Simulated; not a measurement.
Results of a calculation; reference values are marked as such.
Rn2+, 84 electrons, occupied as [Hg] 6p4. Level of theory: Dirac Kohn-Sham, Slater X-alpha with alpha = 0.86, spin-unpolarised, spherical densities, finite nucleus; open shells fill j = l - 1/2 first; Fermi nuclear charge, rms radius 5.6915 fm (a radial shooting solver on a logarithmic mesh with Libxc functionals).

Normalised radial functions P(r) = r R(r) (large component), r in bohr:

```
   r/bohr * 5p3/2 (the largest magnitude, 1.25, reaches the edge; | marks zero)
0.0005861                             *
0.0007879                             *
 0.001068                             *
 0.001436                             *
  0.00193                             *
 0.002616                             *
 0.003517                             *
 0.004767                             |*
 0.006409                             |*
 0.008616                             | *
  0.01168                             |  *
   0.0157                             |    *
  0.02111                             |     *
  0.02861                             |      *
  0.03846                             |      *
  0.05171                             |    *
  0.07008                            *|
  0.09422                     *       |
   0.1277                  *          |
   0.1717                        *    |
   0.2308                             |       *
   0.3128                             |              *
   0.4206                             |     *
   0.5655               *             |
   0.7664  *                          |
     1.03      *                      |
    1.385                 *           |
    1.877                          *  |
    2.524                            *|
    3.421                             *
    4.599                             *
    6.184                             *
```

5p3/2: eigenvalue -143.39 eV, 3 radial nodes at r = 0.0677, 0.192, 0.460 bohr, <r> = 0.887 bohr, 90 % of the charge inside 1.27 bohr.

Cost: the run behind this took 0.13 s of wall time on one thread (processor not recorded).
